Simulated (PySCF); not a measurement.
# Frontier orbitals and the lowest excitations

Species: Fe(TeMe2)(CO)4, C6H6FeO4Te (singlet state).
Cartesian coordinates in Å at the PBE0-D3(BJ)/def2-SVP level; atoms count from 1:
```xyz
18
C6H6FeO4Te angstrom
Fe     0.4029    0.6032   -1.2341
Te     0.2970    0.5633    1.2989
C      0.8928   -1.4475    1.7430
C     -1.7807    0.2059    1.6890
H      0.2960   -2.1344    1.1298
H      0.7533   -1.6458    2.8134
H      1.9543   -1.5326    1.4754
H     -2.1136   -0.6458    1.0826
H     -1.9222    0.0104    2.7598
H     -2.3255    1.1119    1.3932
C      0.4609    0.6283   -2.9896
O      0.4935    0.6404   -4.1339
C      2.1674    0.4658   -1.1113
O      3.3110    0.3641   -1.0428
C     -0.3194    2.2259   -1.1905
O     -0.7894    3.2754   -1.1749
C     -0.5949   -0.8584   -1.2366
O     -1.2398   -1.8132   -1.1936
```

Computed, not measured: TDDFT PBE0/def2-SVPD, vertical, gas phase, core orbitals frozen in the response, def2 core potentials past Kr in PySCF. Spin–orbit coupling is left out.

Kohn–Sham orbitals with the atoms that hold most of them (Löwdin shares over 4%, at most four atoms; ? is withheld):

| orbital | ε (eV) | atoms |
| --- | --- | --- |
| LUMO+2 | -0.60 | Te2 26%, Fe1 14%, C4 8%, C3 8% |
| LUMO+1 | -1.28 | Te2 28%, Fe1 27%, C15 7%, C17 7% |
| LUMO | -1.40 | ? |
| HOMO | ? | Fe1 52%, C15 10%, C17 10%, O16 7% |
| HOMO-1 | -6.57 | ? |
| HOMO-2 | -7.72 | Fe1 38%, Te2 34%, C4 4%, C3 4% |
| HOMO-3 | -8.02 | Fe1 70%, O12 6%, O14 4%, C11 4% |

Which atoms hold the HOMO-1, and with what shares?

Fe1 (bonded to 4 C and Te) 52%; C13 (bonded to Fe and O) 11%; O14 (bonded to C) 9%; C17 (bonded to Fe and O) 6%. By element: iron 52%, carbon 17% or more, oxygen 9% or more.

Which atoms hold the LUMO, and with what shares?

Te2 (bonded to 2 C and Fe) 45%; C4 (bonded to Te and 3 H) 11%; C3 (bonded to Te and 3 H) 11%; Fe1 (bonded to 4 C and Te) 7%. By element: tellurium 45%, carbon 22% or more, iron 7%.

What is the HOMO energy, and the HOMO–LUMO gap?

ε(HOMO) = -6.52 eV; the gap is 5.13 eV (0.1884 hartree).

The HOMO–LUMO gap is 5.13 eV. Where does the response calculation put the lowest singlet, and from which orbitals?

S1 is at 3.22 eV (f = 0.0005), 1.90 eV below the gap, made of HOMO→LUMO+1 (86%). Its leading pair isn't HOMO and LUMO; the energies of that pair differ by 5.25 eV. Without the coupling terms of the response equations the lowest excitation would equal the gap.

One configuration dominates each of S1 and S2. Which, and how do the shares of the two leading atoms of either orbital change from the occupied to the empty one?

- S1 (3.22 eV, f 0.0005), HOMO→LUMO+1 (86%): Fe1 52% → 27%, C15 10% → 7%, Te2 at most 8% → 28%; the Löwdin share of iron is 52% in HOMO and 27% in LUMO+1
- S2 (3.26 eV, f 0.0011), HOMO-1→LUMO+1 (82%): Fe1 52% → 27%, C13 11% → at most 7%, Te2 at most 6% → 28%; the Löwdin share of iron is 52% in HOMO-1 and 27% in LUMO+1

Time: 4.1 min of wall time (with the writing of density and orbital grids); peak memory 1.6 GiB. Hardware: one thread, Arm Neoverse V2 (aarch64), no GPU, shared host with 192 logical CPUs at a one-minute load of 150.
